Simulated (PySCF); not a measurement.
## Static response to an electric field

Compound: W(SbMe3)(CO)5, C8H9O5SbW (singlet state).
Structure used (PBE0-D3(BJ)/def2-SVP), in Å, numbered top down from 1:
```
atom  x, y, z in Å
W1    -0.0150   -0.0145   -1.8616
Sb2   -0.0013    0.0027    0.9054
C3     1.7554    0.7315    1.8927
C4    -1.4963    1.1692    1.9026
C5    -0.2522   -1.8628    1.9292
H6     1.6369    0.6695    2.9833
H7     1.9260    1.7756    1.5958
H8     2.6187    0.1291    1.5772
H9    -1.3925    2.2201    1.5986
H10   -2.4899    0.8097    1.5998
H11   -1.3864    1.0841    2.9926
H12   -1.2191   -2.3001    1.6438
H13    0.5495   -2.5501    1.6260
H14   -0.2201   -1.7110    3.0170
C15   -0.0271   -0.0206   -3.8732
O16   -0.0334   -0.0251   -5.0219
C17    2.0442    0.0182   -1.8437
O18    3.1906    0.0375   -1.8198
C19   -2.0731   -0.0440   -1.8181
O20   -3.2192   -0.0600   -1.7807
C21   -0.0465    2.0434   -1.8335
O22   -0.0666    3.1898   -1.8054
C23    0.0182   -2.0733   -1.8360
O24    0.0414   -3.2194   -1.8105
```

Level: CAM-B3LYP/def2-SVPD (PySCF), static field, nuclei fixed, core orbitals frozen in the response. The polarisability tensor in these axes (au):

```
x   200.65  -0.03  -0.02
y    -0.03 200.67   0.58
z    -0.02   0.58 221.98
```

Question: Give the principal values, the mean and the anisotropy Δα = √{½[(α1 − α2)² + (α2 − α3)² + (α1 − α3)²]}.

Answer: Principal values 200.62, 200.68 and 222.00 au; mean 207.77 au = 30.79 Å³ = 34.26 × 10⁻⁴⁰ C²·m²/J; Δα = 21.35 au (10 % of the mean).

Question: What is the dipole moment, and where does it point?

Answer: (0.04, 0.01, 5.78) D, 5.78 D in size, pointing from the negative to the positive side. Measured along this direction, the outermost atoms are O16 at the negative end and H14, H6 and H11 at the positive end.

Question: Find the Langevin capture rate constant for H3O+ (19.018 u) meeting this molecule (489.900 u), k = 2.342 × 10⁻⁹ cm³/s × √(α in Å³ / reduced mass in u).

Answer: The reduced mass is 18.31 u, so k = 3.04 × 10⁻⁹ cm³/s. The formula leaves out the permanent dipole, which adds to the capture rate.

Question: Rayleigh depolarisation ratio (linearly polarised light, static tensor)?

Answer: ρ = 3Δα²/(45ᾱ² + 4Δα²) = 1367.0/(1942541 + 1822.6) = 0.000703.

Question: Orientational against electronic polarisability at 500 K (dilute gas, rigid molecules)?

Answer: In Gaussian units μ²/3kT = 161.41 Å³ against 30.79 Å³, a ratio of 5.24; the Debye molar polarisation (4π/3)N_A(α + μ²/3kT) is 484.8 cm³/mol, leaving out the vibrational part.

Question: Refractivity n − 1 of an ideal gas of it at 500 K and 1 atm, from the electronic α?

Answer: N = p/kT = 1.4678 × 10¹⁹ cm⁻³, so n − 1 = 2π × N × 30.79 × 10⁻²⁴ cm³ = 2839 × 10⁻⁶ at long wavelengths, for an ideal gas.

Geometry: PBE0-D3(BJ)/def2-SVP; no solvent, vibrations or thermal averaging. Atoms past krypton carry effective core potentials; spin–orbit coupling is left out.

The run behind these numbers computed excited states as well. The run took 3.1 min wall, 6.7 min CPU (with the writing of density and orbital grids) on Intel Xeon 6975P-C, 2 threads, on a shared host, and the process peaked at 4.2 GiB of memory.
